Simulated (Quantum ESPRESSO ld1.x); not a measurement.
Fm2.75+, configuration [Rn] 5f9.75 7s1.5 (fractional occupations, a model configuration). All-electron calculation, scalar-relativistic Kohn-Sham, LDA (Slater exchange, VWN5 correlation), spin-unpolarised, spherical densities, point nucleus. Program: ld1.x of Quantum ESPRESSO 7.5.

Normalised radial functions P(r) = r R(r), r in bohr:

r,5p,6p
0.002369,0.0304,0.0125
0.002758,0.0383,0.0157
0.003237,0.0488,0.0200
0.003768,0.0612,0.0251
0.004422,0.0774,0.0318
0.005148,0.0963,0.0395
0.005993,0.1192,0.0490
0.007033,0.1482,0.0608
0.008187,0.1807,0.0742
0.009608,0.2203,0.0904
0.01119,0.2625,0.1077
0.01302,0.3082,0.1265
0.01528,0.3574,0.1466
0.01779,0.4016,0.1647
0.02088,0.4394,0.1801
0.0243,0.4594,0.1882
0.02829,0.4551,0.1862
0.0332,0.4136,0.1688
0.03865,0.3303,0.1343
0.04536,0.1912,0.0768
0.0528,0.0136,0.0036
0.06147,-0.1930,-0.0812
0.07214,-0.4094,-0.1696
0.08398,-0.5688,-0.2337
0.09777,-0.6323,-0.2574
0.1147,-0.5486,-0.2195
0.1336,-0.3098,-0.1176
0.1567,0.0750,0.0431
0.1825,0.4789,0.2076
0.2124,0.7937,0.3284
0.2493,0.8918,0.3499
0.2902,0.6871,0.2405
0.3406,0.1821,0.0079
0.3965,-0.4461,-0.2548
0.4615,-1.0354,-0.4598
0.5416,-1.4311,-0.5156
0.6305,-1.5081,-0.3740
0.74,-1.3093,-0.0526
0.8614,-0.9721,0.3268
1.003,-0.6198,0.6717
1.177,-0.3267,0.9074
1.37,-0.1505,0.9729
1.608,-0.0550,0.8903
1.872,-0.0173,0.7170
2.179,-0.0044,0.5107
2.557,-0.0008,0.3120
2.977,-0.0001,0.1700
3.493,0.0000,0.0761
4.067,0.0000,0.0297
4.734,0.0000,0.0095
5.556,0.0000,0.0022
6.468,0.0000,0.0004
7.59,0.0000,0.0001
8.836,0.0000,0.0000

5p: eigenvalue -321.22 eV, 3 radial nodes at r = 0.0534, 0.152, 0.357 bohr, <r> = 0.642 bohr, 90 % of the charge inside 0.911 bohr. 6p: eigenvalue -57.210 eV, 4 radial nodes at r = 0.0532, 0.151, 0.342, 0.756 bohr, <r> = 1.51 bohr, 90 % of the charge inside 2.17 bohr.

Time and hardware: the calculation behind this needed 1.3 s of wall time on one thread (processor not recorded).
